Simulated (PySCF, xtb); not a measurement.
C₂H₄ClFSi₂, SMILES F[SiH2]C#C[SiH2]Cl.

GFN2-xTB run with xtb at its own geometry gives an orbital gap of 4.58 eV and a dipole moment of 0.29 D.

Geometry: PBE0-D3(BJ)/def2-SVP. The structure was generated by enumeration, and PubChem lists no compound with its InChIKey, so it may never have been made.

**Question.** What does PBE/def2-TZVP (PySCF) give? (An estimate is asked for; the answer gives what the named calculation found.)

**Answer.** gap 4.76 eV (levels -7.38 and -2.61 eV), dipole 0.25 D.
